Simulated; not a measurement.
Species: Rg I. Configuration: [Rn] 5f14 6d10 7s1 (a chosen configuration; the ground configuration is not known). All-electron calculation, Dirac Kohn-Sham, PBE, spin-unpolarised, spherical densities, finite nucleus; Fermi nuclear charge, rms radius 6.05 fm (estimated from 0.836 A^(1/3) + 0.57 fm). Program: a radial shooting solver on a logarithmic mesh with Libxc functionals.

Normalised radial functions P(r) = r R(r) (large component), r in bohr:

r	5f5/2	6d3/2	6d5/2
0.000626	0.0000	0.0000	0.0000
0.000862	0.0000	0.0001	0.0000
0.001197	0.0000	0.0001	0.0000
0.001648	0.0000	0.0002	0.0001
0.002288	0.0000	0.0005	0.0001
0.00315	0.0000	0.0009	0.0003
0.004373	0.0000	0.0019	0.0008
0.006023	0.0001	0.0038	0.0018
0.008361	0.0004	0.0079	0.0044
0.01151	0.0011	0.0160	0.0098
0.01598	0.0033	0.0319	0.0216
0.02201	0.0092	0.0598	0.0437
0.03056	0.0257	0.1053	0.0825
0.04242	0.0670	0.1638	0.1367
0.05841	0.1553	0.2070	0.1846
0.08109	0.3228	0.1792	0.1770
0.1117	0.5526	0.0287	0.0571
0.155	0.7381	-0.1987	-0.1542
0.2135	0.6344	-0.2738	-0.2587
0.2963	0.0567	-0.0114	-0.0571
0.4081	-0.7618	0.3566	0.2955
0.5665	-1.2857	0.3271	0.3372
0.7802	-1.1688	-0.1885	-0.0942
1.083	-0.6843	-0.7173	-0.6136
1.492	-0.2730	-0.8439	-0.8020
2.07	-0.0690	-0.6372	-0.6646
2.874	-0.0104	-0.3497	-0.4078
3.958	-0.0008	-0.1457	-0.1967
5.495	0.0000	-0.0422	-0.0702
7.567	0.0000	-0.0080	-0.0175
10.5	0.0000	-0.0007	-0.0025

5f5/2: eigenvalue -65.516 eV, 1 radial node at r = 0.303 bohr, <r> = 0.723 bohr, 90 % of the charge inside 1.09 bohr. 6d3/2: eigenvalue -8.169 eV, 3 radial nodes at r = 0.117, 0.299, 0.706 bohr, <r> = 1.76 bohr, 90 % of the charge inside 2.70 bohr. 6d5/2: eigenvalue -5.446 eV, 3 radial nodes at r = 0.123, 0.312, 0.738 bohr, <r> = 1.94 bohr, 90 % of the charge inside 3.03 bohr.

Time and hardware: the calculation behind this took 0.2 s of wall time on one thread (processor not recorded).
